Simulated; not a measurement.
Results of a calculation; reference values are marked as such.
Ionisation of Md, [Rn] 5f13 7s2, to Md+, [Rn] 5f13 7s1, under several functionals. Dirac Kohn-Sham, spin-unpolarised, spherical densities, finite nucleus; open shells fill j = l - 1/2 first; a radial shooting solver on a logarithmic mesh with Libxc functionals.

functional                                        E(Md) (hartree)  Exc (hartree)  IE (eV)  -e(HOMO) (eV)  <r> HOMO (bohr)  IE error (eV)
OLYP                                                  -35822.1482      -583.2975    6.417          3.734            3.883         -0.163
LDA (Slater exchange, Perdew-Zunger correlation)      -35793.9167      -554.6044    7.091          4.310            3.759         +0.511
BLYP                                                  -35812.6434      -573.4754    6.815          4.022            3.802         +0.235
PW91                                                  -35813.8393      -574.7021    6.858          4.140            3.802         +0.278
LDA (Slater exchange, VWN5 correlation)               -35793.9436      -554.6315    7.084          4.303            3.760         +0.504
SOGGA                                                 -35802.0469      -562.8049    6.711          4.019            3.804         +0.131
PBEsol                                                -35802.8573      -563.6186    6.836          4.124            3.790         +0.256

NIST Atomic Spectra Database: 6.6 eV (semi-empirical). Closest: SOGGA. The Delta-SCF values span 0.67 eV, the total energies 28.23 hartree. The highest occupied level is 7s1/2. Spin polarisation and multiplet splitting are left out, so open shells lie too high by an amount that depends on their filling.

Beside tabulated values, note that spin-unpolarised runs miss the spin-polarisation part of the exchange energy of open shells.

Run times: 14 timed runs behind this took 0.26 to 0.28 s of wall time each (median 0.28 s), on one thread of Arm Neoverse N1. The hosts were shared, so the times are rough.
